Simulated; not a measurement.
Polarisability of the americium ion Am+, [Rn] 5f7 7s1, at imaginary frequency. Method: scalar-relativistic Kohn-Sham, exchange-only LDA, spin-polarised, spherical densities, finite nucleus; open shells are filled with parallel spins first (spin-orbit coupling, left out, can overturn this in heavy ions); Fermi nuclear charge, rms radius 5.9048 fm; computed with a radial shooting solver on a logarithmic mesh with Libxc functionals. Response by self-consistent Sternheimer equations with the Hartree and adiabatic exchange-only LDA kernel, the relativistic mass of each level held fixed and spin-orbit coupling left out.

w (hartree),alpha1(iw) (bohr^3)
0.00266,60.76
0.0143,60.33
0.0360,58.07
0.0697,51.93
0.118,41.58
0.186,30.06
0.280,20.78
0.413,14.51
0.605,10.33
0.892,7.251
1.35,4.769
2.12,2.798
3.59,1.387
6.94,0.5192
17.5,0.1156

Static values: alpha1 = 60.78 bohr^3 (9.006 angstrom^3; uncoupled 116.3).

Cost: the run behind this needed 2.5 s on one thread (processor not recorded).
